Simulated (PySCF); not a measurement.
PySCF input (BP86/def2-TZVPD):

```python
from pyscf import gto, scf, dft

mol = gto.M(
    atom='''
    N    -1.08372836    0.34847019    0.21841752
    C     0.04922519   -0.30284415    0.14440779
    O     1.12873348   -0.05183555   -0.39476997
    H    -1.73912049   -0.20754205    0.76279038
    ''',
    basis='def2-tzvpd',
    charge=-1,
    spin=1,
    verbose=4,
)

mf = dft.UKS(mol, xc='bp86').density_fit(auxbasis='def2-universal-jkfit')
mf.grids.level = 3
mf.conv_tol = 1e-9
mf.max_cycle = 100
mf.max_memory = 1500
mf.kernel()
if not mf.converged:
    mf = mf.newton()
    mf.kernel(mf.make_rdm1())
for _ in range(2):
    mo, _, stable, _ = mf.stability(return_status=True)
    if stable:
        break
    mf.kernel(mf.make_rdm1(mo, mf.mo_occ))
mf.analyze()
```

Output:

```
PySCF version 2.14.0

[INPUT] verbose = 4
[INPUT] num. atoms = 4
[INPUT] num. electrons = 23
[INPUT] charge = -1
[INPUT] spin (= nelec alpha-beta = 2S) = 1
[INPUT] symmetry False subgroup None
[INPUT] Mole.unit = angstrom
[INPUT] Symbol           X                Y                Z      unit          X                Y                Z       unit  Magmom
[INPUT]  1 N     -1.083728360000   0.348470190000   0.218417520000 AA   -2.047949793824   0.658513221675   0.412749293607 Bohr   0.0
[INPUT]  2 C      0.049225190000  -0.302844150000   0.144407790000 AA    0.093022127530  -0.572292501927   0.272891173354 Bohr   0.0
[INPUT]  3 O      1.128733480000  -0.051835550000  -0.394769970000 AA    2.132997144827  -0.097954993016  -0.746007125503 Bohr   0.0
[INPUT]  4 H     -1.739120490000  -0.207542050000   0.762790380000 AA   -3.286461423719  -0.392197633831   1.441464908653 Bohr   0.0

nuclear repulsion = 56.9885684867642
number of shells = 45
number of NR pGTOs = 170
number of NR cGTOs = 123
basis = def2-tzvpd
ecp = {}

******** <class 'pyscf.df.df_jk.DFUKS'> ********
method = DFUKS
initial guess = minao
damping factor = 0
level_shift factor = 0
DIIS = <class 'pyscf.scf.diis.CDIIS'>
diis_start_cycle = 1
diis_space = 8
diis_damp = 0
SCF conv_tol = 1e-09
SCF conv_tol_grad = None
SCF max_cycles = 100
direct_scf = False
number electrons alpha = 12  beta = 11
XC library pyscf.dft.libxc version 7.1.2
    S. Lehtola, C. Steigemann, M. J. T. Oliveira, and M. A. L. Marques,  SoftwareX 7, 1–5 (2018)
XC functionals = bp86
    A. D. Becke,  Phys. Rev. A 38, 3098 (1988)
    J. P. Perdew,  Phys. Rev. B 33, 8822 (1986)
    J. P. Perdew,  Phys. Rev. B 34, 7406–7406 (1986)
radial grids:
    Treutler-Ahlrichs [JCP 102, 346 (1995); DOI:10.1063/1.469408] (M4) radial grids

becke partition: Becke, JCP 88, 2547 (1988); DOI:10.1063/1.454033
pruning grids: <function nwchem_prune>
grids dens level: 3
symmetrized grids: False
atomic radii adjust function: <function treutler_atomic_radii_adjust>
small_rho_cutoff = 0
Set gradient conv threshold to 3.16228e-05
tot grids = 51912
init E= -168.971151566896
  alpha nocc = 12  HOMO = -0.165359660790958  LUMO = -0.0472835911003386
  beta  nocc = 11  HOMO = -0.311022833887808  LUMO = -0.165359660790955

WARN: HOMO -0.165359660790958 >= LUMO -0.165359660790955

cycle= 1 E= -168.572027467994  delta_E= 0.399  |g|= 0.646  |ddm|=  1.3
[...]
  beta  nocc = 11  HOMO = -0.00522132901803118  LUMO = 0.1175024849504
  HOMO = 0.0817091474421  LUMO = 0.11750248495  gap/eV = 0.97399
Extra cycle  E= -168.751343485226  delta_E= 1.94e-11  |g|= 8.17e-06  |ddm|= 0.000144
converged SCF energy = -168.751343485226  <S^2> = 0.75224396  2S+1 = 2.0022427
uhf_internal: lowest eigs of H = [0.14832471 0.17636639 0.19845203]
<class 'pyscf.df.df_jk.DFUKS'> wavefunction is stable in the internal stability analysis
**** SCF Summaries ****
Total Energy =                        -168.751343485225846
Nuclear Repulsion Energy =              56.988568486764208
One-electron Energy =                 -347.923511128234338
Two-electron Energy =                  122.183599156244298
Two-electron Coulomb Energy =          143.613303598989773
DFT Exchange-Correlation Energy =      -21.429704442745468
HOMO-LUMO gap [eV] =                     0.973986323881395
**** MO energy ****
                             alpha | beta                alpha | beta
MO #1   energy= -18.5484967236855  | -18.5434553444698  occ= 1 | 1
MO #2   energy= -13.7662466352061  | -13.7634493498008  occ= 1 | 1
MO #3   energy= -9.75439436979158  | -9.7483220590069   occ= 1 | 1
MO #4   energy= -0.732776049373975 | -0.723142519088306 occ= 1 | 1
MO #5   energy= -0.576755659947047 | -0.568228358738629 occ= 1 | 1
MO #6   energy= -0.269685266565528 | -0.263292380171077 occ= 1 | 1
MO #7   energy= -0.195047926157585 | -0.18154627202345  occ= 1 | 1
MO #8   energy= -0.140537976931884 | -0.134058442659695 occ= 1 | 1
MO #9   energy= -0.139176592143809 | -0.117396008104688 occ= 1 | 1
MO #10  energy= -0.0527657058837114 | -0.0398374958861041 occ= 1 | 1
MO #11  energy= -0.00808850670641448 | -0.00522132901803118 occ= 1 | 1
MO #12  energy= 0.0817091474421403 | 0.1175024849504    occ= 1 | 0
MO #13  energy= 0.154672581832948  | 0.168433575188011  occ= 0 | 0
MO #14  energy= 0.186495404419465  | 0.18847236092634   occ= 0 | 0
MO #15  energy= 0.200330014088749  | 0.208696184537275  occ= 0 | 0
MO #16  energy= 0.206872160061625  | 0.210492834601893  occ= 0 | 0
MO #17  energy= 0.21703777017624   | 0.232114264052061  occ= 0 | 0
MO #18  energy= 0.234985863146941  | 0.240724276029298  occ= 0 | 0
MO #19  energy= 0.26844489843424   | 0.274330859145458  occ= 0 | 0
MO #20  energy= 0.293933987038354  | 0.297824869277687  occ= 0 | 0
MO #21  energy= 0.306801060274978  | 0.312209432179975  occ= 0 | 0
MO #22  energy= 0.339478948116049  | 0.347396735038426  occ= 0 | 0
MO #23  energy= 0.343681144288308  | 0.354267250822094  occ= 0 | 0
MO #24  energy= 0.36220678214521   | 0.37192220255127   occ= 0 | 0
MO #25  energy= 0.394980816598014  | 0.401598958468668  occ= 0 | 0
MO #26  energy= 0.44159887066489   | 0.45194159182135   occ= 0 | 0
MO #27  energy= 0.457878627354046  | 0.470780297754555  occ= 0 | 0
MO #28  energy= 0.469403645309377  | 0.478404234158001  occ= 0 | 0
MO #29  energy= 0.483741075291117  | 0.488829832815216  occ= 0 | 0
MO #30  energy= 0.489553271420378  | 0.501624907845169  occ= 0 | 0
MO #31  energy= 0.505031743970314  | 0.519816535351915  occ= 0 | 0
MO #32  energy= 0.531677911360766  | 0.540093127221358  occ= 0 | 0
MO #33  energy= 0.535488669135779  | 0.543530370754441  occ= 0 | 0
MO #34  energy= 0.564728983324629  | 0.572927870516903  occ= 0 | 0
MO #35  energy= 0.582538179667171  | 0.590415308717525  occ= 0 | 0
MO #36  energy= 0.592823133875636  | 0.598972589278093  occ= 0 | 0
MO #37  energy= 0.592988182935512  | 0.605835712112332  occ= 0 | 0
MO #38  energy= 0.647031332754171  | 0.656297400123282  occ= 0 | 0
MO #39  energy= 0.669133326451494  | 0.677097933726437  occ= 0 | 0
MO #40  energy= 0.68957950169974   | 0.693002500591898  occ= 0 | 0
MO #41  energy= 0.708937138174242  | 0.720529075440041  occ= 0 | 0
MO #42  energy= 0.732815347764813  | 0.742473071348744  occ= 0 | 0
MO #43  energy= 0.791126213898686  | 0.79897103366433   occ= 0 | 0
MO #44  energy= 0.835879616401904  | 0.842053408547808  occ= 0 | 0
MO #45  energy= 0.83820953041657   | 0.842735810651548  occ= 0 | 0
MO #46  energy= 0.84916049570184   | 0.862017748952488  occ= 0 | 0
MO #47  energy= 0.866998775930007  | 0.875488877634619  occ= 0 | 0
MO #48  energy= 0.9337156425667    | 0.941331873248348  occ= 0 | 0
MO #49  energy= 1.00081850555538   | 1.00823446170105   occ= 0 | 0
MO #50  energy= 1.01641005889276   | 1.02205496260072   occ= 0 | 0
MO #51  energy= 1.03395705721692   | 1.03996412154511   occ= 0 | 0
MO #52  energy= 1.07112361246511   | 1.09341950770069   occ= 0 | 0
MO #53  energy= 1.08466371027345   | 1.09853332173045   occ= 0 | 0
MO #54  energy= 1.11907505748958   | 1.1358016133482    occ= 0 | 0
MO #55  energy= 1.21498220553154   | 1.22007675703563   occ= 0 | 0
MO #56  energy= 1.25093657374067   | 1.25822982766139   occ= 0 | 0
MO #57  energy= 1.37258109615705   | 1.3857874684427    occ= 0 | 0
MO #58  energy= 1.45735562181594   | 1.46586542950259   occ= 0 | 0
MO #59  energy= 1.46033899586699   | 1.47504099539216   occ= 0 | 0
MO #60  energy= 1.61211733299306   | 1.61882692504552   occ= 0 | 0
MO #61  energy= 1.68438876321934   | 1.69266883623611   occ= 0 | 0
MO #62  energy= 1.71426470290075   | 1.74084374552165   occ= 0 | 0
MO #63  energy= 1.75796459464425   | 1.76808268417228   occ= 0 | 0
MO #64  energy= 1.82003990930781   | 1.83282298670231   occ= 0 | 0
MO #65  energy= 1.87467179007166   | 1.89565916526612   occ= 0 | 0
MO #66  energy= 1.92479397316541   | 1.93824234916305   occ= 0 | 0
MO #67  energy= 1.94405625335036   | 1.95153962549501   occ= 0 | 0
MO #68  energy= 2.06215570441234   | 2.06812555714945   occ= 0 | 0
MO #69  energy= 2.0662947617319    | 2.07345741733557   occ= 0 | 0
MO #70  energy= 2.17148245707149   | 2.18058355953617   occ= 0 | 0
MO #71  energy= 2.19583390321145   | 2.2008056915421    occ= 0 | 0
MO #72  energy= 2.27367208557478   | 2.28358025590461   occ= 0 | 0
MO #73  energy= 2.31140206093129   | 2.31686560937019   occ= 0 | 0
MO #74  energy= 2.42376886436114   | 2.43203370588349   occ= 0 | 0
MO #75  energy= 2.44896625863766   | 2.45684463789972   occ= 0 | 0
MO #76  energy= 2.53445591656455   | 2.53746102866381   occ= 0 | 0
MO #77  energy= 2.67158868933411   | 2.68283197906674   occ= 0 | 0
MO #78  energy= 2.83057965833018   | 2.8386718305832    occ= 0 | 0
MO #79  energy= 2.89708497565128   | 2.92183673557736   occ= 0 | 0
MO #80  energy= 2.92002715421031   | 2.93705874383184   occ= 0 | 0
MO #81  energy= 2.94423636574325   | 2.950295984043     occ= 0 | 0
MO #82  energy= 3.01927885378899   | 3.03509716510139   occ= 0 | 0
MO #83  energy= 3.18543644804687   | 3.20102014411003   occ= 0 | 0
MO #84  energy= 3.19086548778264   | 3.21398765374124   occ= 0 | 0
MO #85  energy= 3.19169235224174   | 3.21527296760004   occ= 0 | 0
MO #86  energy= 3.26821765449349   | 3.29056325200086   occ= 0 | 0
MO #87  energy= 3.28089593292653   | 3.30713505319611   occ= 0 | 0
MO #88  energy= 3.36301557754005   | 3.37872482117128   occ= 0 | 0
MO #89  energy= 3.40209553730516   | 3.41652545374303   occ= 0 | 0
MO #90  energy= 3.44450175604948   | 3.45809778555527   occ= 0 | 0
MO #91  energy= 3.56208959572384   | 3.57485903967698   occ= 0 | 0
MO #92  energy= 3.63565382714231   | 3.64188875621064   occ= 0 | 0
MO #93  energy= 3.83010250353227   | 3.84356940391852   occ= 0 | 0
MO #94  energy= 3.8974702794645    | 3.91533453049066   occ= 0 | 0
MO #95  energy= 4.02619314555411   | 4.0403204369226    occ= 0 | 0
MO #96  energy= 4.34392400956302   | 4.35057554311145   occ= 0 | 0
MO #97  energy= 4.52294585955064   | 4.52830480902775   occ= 0 | 0
MO #98  energy= 4.55548160599431   | 4.56466209533115   occ= 0 | 0
MO #99  energy= 4.75851901794659   | 4.77082593732292   occ= 0 | 0
MO #100 energy= 4.84825697657444   | 4.85684655526688   occ= 0 | 0
MO #101 energy= 4.89911564225368   | 4.90388822170931   occ= 0 | 0
MO #102 energy= 4.98163079140794   | 4.98680107922504   occ= 0 | 0
MO #103 energy= 5.0824742548269    | 5.09765664891957   occ= 0 | 0
MO #104 energy= 5.18273157388034   | 5.19084116153047   occ= 0 | 0
[...]
```
